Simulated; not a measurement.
The oxygen ion O+, configuration [He] 2s2 2p3. All-electron calculation, non-relativistic Kohn-Sham, revTPSS, spin-polarised, spherical densities, point nucleus; open shells are filled with parallel spins first; meta-GGA in the generalised Kohn-Sham scheme. Program: a radial shooting solver on a logarithmic mesh with Libxc functionals.

Radial electron density D(r) = 4 pi r^2 rho(r):

```
   r/bohr * D(r) (the largest magnitude, 8.58, reaches the edge; | marks zero)
 0.009513 | *
  0.01056 | *
  0.01171 |  *
    0.013 |  *
  0.01454 |   *
  0.01613 |    *
   0.0179 |     *
  0.01986 |      *
  0.02204 |        *
  0.02445 |         *
  0.02713 |           *
   0.0301 |             *
   0.0334 |                *
  0.03706 |                  *
  0.04113 |                     *
  0.04563 |                        *
  0.05063 |                            *
  0.05618 |                                *
  0.06234 |                                   *
  0.06917 |                                       *
  0.07737 |                                           *
  0.08585 |                                               *
  0.09526 |                                                  *
   0.1057 |                                                    *
   0.1173 |                                                      *
   0.1301 |                                                      *
   0.1444 |                                                     *
   0.1602 |                                                    *
   0.1778 |                                                 *
   0.1973 |                                             *
   0.2189 |                                        *
   0.2429 |                                   *
   0.2695 |                              *
   0.2991 |                          *
   0.3318 |                      *
   0.3682 |                    *
   0.4118 |                   *
    0.457 |                   *
   0.5071 |                    *
   0.5626 |                      *
   0.6243 |                         *
   0.6927 |                          *
   0.7686 |                            *
   0.8529 |                            *
   0.9464 |                          *
     1.05 |                        *
    1.165 |                     *
    1.293 |                 *
    1.435 |              *
    1.592 |          *
    1.766 |       *
     1.96 |    *
    2.192 |  *
    2.432 | *
    2.699 |*
    2.995 *
    3.323 *
    3.687 *
    4.091 *
     4.54 *
```

D(r) has 2 maxima, at r = 0.129, 0.813 bohr, and minima at 0.422 bohr, inside which lie 2.19 electrons.

The calculation behind this took 0.27 s of wall time on one thread (processor not recorded).
